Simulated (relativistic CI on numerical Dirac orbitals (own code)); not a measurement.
## Electric-dipole transitions in Fm III

Calculated at this level of theory: Dirac-Coulomb-Breit CI, separate exchange-only KLI orbitals for each configuration, a model potential for QED, valence Slater integrals scaled by 0.85, P86 correlation estimate, and configurations built on the next ion tied to the tabulated ionisation energy (semi-empirical) (own radial code, finite nucleus).

CI space (outside the closed core [Xe] 4f14 5d10 6s2): 5f12 6p6, 5f11 6p6 6d, 5f11 6p6 7s, 5f11 6p6 7p, 5f11 6p6 7d, 5f11 6p6 8s, 5f11 6p6 6f, 5f11 6p6 7f, 5f10 6p6 7s2, 5f10 6p6 6d 7s, 5f12 6p5 6d, 5f11 6p6 8p, 5f10 6p6 7s 7p, 5f11 6p6 8d, 5f11 6p6 5g, 5f14 6p4, 5f11 6p6 8f, 5f12 6p5 6f, 5f13 6p5, 5f12 6p5 7s. Levels of other configurations are missing.

```tsv
λ vac (nm)	Lower	Upper	A (s⁻¹)	log gf	S velocity/length
200.24	5f11 6p6 7s 5I°_8 [7]	5f11 6p6 7p 3I_7 [277]	1.02e+08	-0.04	0.83
202.25	5f11 6p6 7s 5I°_8 [7]	5f11 6p6 7p 5I_8 [271]	3.20e+08	0.52	0.80
204.03	5f11 6p6 7s 5I°_8 [7]	5f11 6p6 7p 5K_9 [262]	5.89e+08	0.84	0.85
205.96	5f11 6p6 7s 3I°_7 [8]	5f11 6p6 7p 3H_6 [278]	4.16e+08	0.54	0.78
206.77	5f11 6p6 7s 3I°_7 [8]	5f11 6p6 7p 3I_7 [277]	2.34e+08	0.35	0.77
208.91	5f11 6p6 7s 3I°_7 [8]	5f11 6p6 7p 5I_8 [271]	2.41e+08	0.43	0.84
209.62	5f11 6p6 7s 3I°_7 [8]	5f11 6p6 7p 5K_7 [268]	1.25e+08	0.09	0.81
211.95	5f11 6p6 7s 3I°_7 [8]	5f11 6p6 7p 5H_6 [259]	8.56e+07	-0.13	0.78
216.89	5f11 6p6 7s 3I°_7 [8]	5f11 6p6 7p 3H_6 [249]	1.07e+08	-0.01	0.85
236.86	5f11 6p6 6d 5H°_7 [13]	5f11 6p6 7p 5I_8 [271]	4.82e+07	-0.16	0.78
263.84	5f11 6p6 6d 5L°_10 [21]	5f11 6p6 7p 5K_9 [262]	1.87e+08	0.57	0.71
270.87	5f11 6p6 7s 5I°_8 [7]	5f11 6p6 7p 3K_8 [143]	9.71e+07	0.26	0.64
271.46	5f11 6p6 7s 3G°_5 [16]	5f11 6p6 7p 3G_5 [227]	1.38e+08	0.22	0.67
272.64	5f11 6p6 7s 3H°_6 [20]	5f11 6p6 7p 3H_6 [249]	1.15e+08	0.22	0.65
273.52	5f11 6p6 6d 5K°_9 [23]	5f11 6p6 7p 5I_8 [271]	1.38e+08	0.42	0.69
274.87	5f11 6p6 7s 3G°_5 [16]	5f11 6p6 7p 3F_4 [223]	1.79e+08	0.26	0.62
275.13	5f11 6p6 7s 3H°_6 [20]	5f11 6p6 7p 3G_5 [243]	1.60e+08	0.30	0.63
275.67	5f11 6p6 7s 1H°_5 [22]	5f11 6p6 7p 3H_6 [249]	1.83e+08	0.43	0.70
277.73	5f11 6p6 7s 3F°_4 [17]	5f11 6p6 7p 3G_5 [227]	1.33e+08	0.23	0.66
277.87	5f11 6p6 7s 5I°_8 [7]	5f11 6p6 7p 5H_7 [136]	2.13e+08	0.57	0.66
280.96	5f11 6p6 7s 5I°_7 [24]	5f11 6p6 7p 5H_6 [259]	1.55e+08	0.38	0.65
281.30	5f11 6p6 7s 3F°_4 [17]	5f11 6p6 7p 3F_4 [223]	9.58e+07	0.01	0.69
282.56	5f11 6p6 7s 3I°_6 [27]	5f11 6p6 7p 5K_7 [268]	1.01e+08	0.26	0.73
282.95	5f11 6p6 7s 3I°_7 [8]	5f11 6p6 7p 3K_8 [143]	1.82e+08	0.57	0.74
286.66	5f11 6p6 6d 3K°_8 [30]	5f11 6p6 7p 5I_8 [271]	8.19e+07	0.23	0.69
290.61	5f11 6p6 7s 3I°_7 [8]	5f11 6p6 7p 5H_7 [136]	4.65e+07	-0.05	0.62
330.41	5f11 6p6 6d 5G°_6 [12]	5f11 6p6 7p 5H_7 [136]	7.81e+07	0.28	0.68
347.66	5f11 6p6 6d 5H°_7 [13]	5f11 6p6 7p 5H_7 [136]	5.31e+07	0.16	0.66
358.47	5f11 6p6 6d 3L°_9 [15]	5f11 6p6 7p 3K_8 [143]	8.37e+07	0.44	0.64
373.56	5f11 6p6 6d 5I°_8 [18]	5f11 6p6 7p 3K_8 [143]	4.56e+07	0.21	0.65
```

Terms are leading LS components. Brackets give the number of a level in order of energy, since labels repeat. The list gives strong lines, with weight on those to low levels, without configurations that were not tied to measured data, among the lowest 300 of 8795 levels, so that lines to higher ones, which can be the strongest, are missing, and without lines across small gaps between configurations, and without 15 lines that miss the measured interval by over 3.5 %, start from a term whose rates miss tabulated ones by over 60 %, have gauges far apart or, lacking measured levels, span too small a gap for the errors found; lines with a level outside our table were not tested and can miss by more. Levels whose partners in the same complex of configurations lie outside the list can be far off, and so can their lines. Rates are taken at the computed energies, electric ones in the length gauge. A velocity-to-length ratio far from 1 marks an uncertain rate.

Configurations that consist of the next ion and one excited electron were tied to the tabulated ionisation energy; Rydberg ones are usually within 1,000 to 3,000 cm⁻¹ and the lowest ones within about 6,000 (9,000 in d shells), while levels on excited terms of the next ion carry the error of that term, and the other configurations can be misplaced by 10,000 cm⁻¹ or more. Rates follow the energies as ν³ (E1, M1) or ν⁵ (E2), so rates, branching and lifetimes can be off by large factors. The fine structure of a lone outer electron comes out too small, for d and f at times inverted, and misplaced configurations move strength between like terms.

LS names give the leading component of a level, which can be under half, so a name can repeat, a term be missing and a line seem to break the LS rules.

The run behind this needed 20 s (wall time) on one thread (processor not recorded).
